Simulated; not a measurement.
Species: Ne II. Configuration: [He] 2p5 3s2 (not the ground configuration). Calculated with a radial shooting solver on a logarithmic mesh with Libxc functionals: non-relativistic Kohn-Sham, LDA (Slater exchange, Perdew-Wang correlation), spin-polarised, spherical densities, point nucleus; open shells are filled with parallel spins first.

X-ray form factor f0, the Fourier transform of the density (f0(0) = 9):

sin(theta)/lambda (1/angstrom)  f0 (electrons)
0.05                                     8.635
0.1                                      7.770
0.15                                     6.835
0.2                                      6.075
0.25                                     5.500
0.3                                      5.032
0.4                                      4.207
0.5                                      3.472
0.6                                      2.871
0.8                                      2.086
1                                        1.673
1.25                                     1.387
1.5                                      1.190
2                                        0.881

Run time: the run behind this took 0.07 s of wall time on one thread of Arm Neoverse V2. The host was shared, so the time is rough.
